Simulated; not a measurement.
Reaction (redistribution): `CCO[SiH2]N` + `C[SiH](Cl)CN` → `CCO[SiH2]Cl` + `C[SiH](N)CN`

Program: an electronic-structure code. Geometries: PBE0-D4/def2-TZVP. ΔE: electronic, gas phase. CCSD(T)/CBS adds triple-zeta CCSD(T) − MP2 to the extrapolated MP2 energy (def2 sets, frozen cores). Functionals use def2-TZVPP. B3LYP here is the variant with VWN-RPA as its local correlation; programs differ in this. One conformer a species, not always the lowest.

```csv
level,ΔE (kJ/mol),difference from CCSD(T)/CBS
PBE-D4,10.6,-0.2
r2SCAN-D4,10.3,-0.5
PBE0-D4,10.9,0.1
B3LYP-D4,10.2,-0.6
ωB97X-V,10.7,-0.1
ωB97M-V,10.9,0.1
B2PLYP,10.9,0.1
PBE,11.4,0.6
r2SCAN,10.6,-0.2
PBE0,11.6,0.8
B3LYP,11.3,0.5
HF/def2-TZVPP,11.3,0.5
MP2/def2-TZVPP,10.5,-0.3
SCS-MP2/def2-TZVPP,10.2,-0.6
CCSD/def2-TZVPP,10.0,-0.8
CCSD(T)/def2-TZVPP,9.9,-0.9
HF/def2-QZVPP,11.4,0.6
MP2/def2-QZVPP,11.1,0.3
SCS-MP2/def2-QZVPP,10.7,-0.1
HF/CBS(def2),11.4,0.6
MP2/CBS(def2),11.4,0.6
CCSD/CBS(def2),10.8,0.0
CCSD(T)/CBS,10.8,0
```

Largest T1 diagnostic among the species: 0.011.

CCSD(T)/CBS has its own doubt, a few kJ/mol and more with outer-core shells, so smaller differences from it don't rank the levels.

Wall-clock times of runs on species here (12 to 15 atoms): PBE-D4/def2-TZVPP single point (4 runs), 2.7 to 4.7 s each; CCSD(T)/def2-TZVPP single point (4 runs), 3.6 to 16 min each. They ran on 4 threads of various Arm Neoverse processors. The hosts were shared with other jobs. The program was a development build.
